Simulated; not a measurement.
Reactions of C2H6ClGa, SMILES `C[CH2][GaH][Cl]`.

Gas-phase electronic energies from the program, PBE0-D4/def2-TZVP geometries. CCSD(T)/CBS is the MP2 limit (def2-TZVPP, def2-QZVPP) plus CCSD(T) − MP2 in def2-TZVPP, frozen cores. This one scheme is used for every species, atoms too. No spin–orbit coupling; open shells (•) take unrestricted orbitals. Spin–orbit coupling would lower the free atoms: a little for Cl. Bonds to Br, Ga, Se are less sure, by a few kJ/mol each and by 10 to 20 or more in all where they break to atoms, as the def2 sets lack core-valence functions. Scalar relativity is left out up to krypton. Each species was taken in one conformer, which may not be the lowest.

Q: Order these by ΔE at CCSD(T)/CBS, lowest first. (An estimate is asked.)
A. `C[CH2][GaH][Cl]` → Cl• + `C[CH2][GaH]`•
B. `C[CH2][GaH][Cl]` + `CSS` → `CCSSC` + `[Cl][GaH2]`
C. `C[CH2][GaH][Cl]` + H₂Se → `C[CH2][GaH][SeH]` + HCl
D. `C[CH2][GaH][Cl]` + CH₃SH → `C[S][GaH][Cl]` + `CC`
E. `C[CH2][GaH][Cl]` + HBr → `[Cl][GaH][Br]` + `CC`
F. `C[CH2][GaH][Cl]` + `F[C](F)F`• → `C[CH2][Ga][Cl]`• + `FC(F)F`
G. `C[CH2][GaH][Cl]` + `N=C=O` → `O=C=[N][GaH][Cl]` + `CC`
H. `C[CH2][GaH][Cl]` + H₂ → `[CH3][GaH][Cl]` + CH₄

A: E (-33.5 kcal/mol), F (-30.5 kcal/mol), D (-25.8 kcal/mol), G (-23.0 kcal/mol), H (-19.2 kcal/mol), C (+2.6 kcal/mol), B (+5.3 kcal/mol), A (+113.7 kcal/mol).

Largest T1 diagnostic: 0.018, for `N=C=O`.

Wall times of runs on species here (2 to 13 atoms): PBE0-D4/def2-TZVPP single point (21 runs), 0.05 to 6.5 s each; PBE0-D4/def2-TZVP vibrational analysis (20 runs), 0.15 s to 2.8 min each. They ran on 2 to 4 threads of various AMD EPYC, Arm Neoverse and Intel Xeon processors (where recorded). Some hosts were shared with other jobs. The program was a development build.
